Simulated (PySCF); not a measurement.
**Deprotonation enthalpy (ΔH): calculation against experiment**

Computed at ωB97X-D3(BJ)/ma-def2-TZVP // PBE0-D3(BJ)/ma-def2-SVP with PySCF (density fitting, grid level 2). The prefix ma- adds one diffuse s and one diffuse p function on all atoms but H. Thermal corrections: GFN2-xTB frequencies, unscaled, ideal gas at 298.15 K and 1 bar, quasi-RRHO entropy. These were taken at the GFN2-xTB minima.

| molecule | computed / kJ/mol | measured / kJ/mol | difference |
| --- | --- | --- | --- |
| 3-fluorophenol, `Oc1cccc(F)c1` (C6H5FO) | 1447 | 1438 | 9 |
| 2-fluorophenol, `Oc1ccccc1F` (C6H5FO) | 1448 | 1446 | 2 |
| 3-aminophenol, `Nc1cccc(O)c1` (C6H7NO) | 1478 | 1468 | 10 |
| 3-methylpyridine, `Cc1cccnc1` (C6H7N) | 1600 | 1581 | 19 |

Measured values: NIST Chemistry WebBook, evaluated or the median of agreeing entries. Evaluated proton affinities, basicities and acidities carry uncertainties of about 8 kJ/mol, some more. Mean signed difference 9.8 kJ/mol, mean absolute 9.8 kJ/mol, over these rows.

**Question.** What do calculation and experiment give for isopropyl acetate, `CC(=O)OC(C)C` (C5H10O2)?

**Answer.** Computed 1573 kJ/mol, measured 1556 kJ/mol.

Timing: 5 timed runs behind this (inputs of 13 to 17 atoms) took 8.6 to 13 min of wall time each (median 11 min), on one thread of various AMD EPYC, Arm Neoverse and Intel Xeon processors. The hosts were shared, so the times are rough.
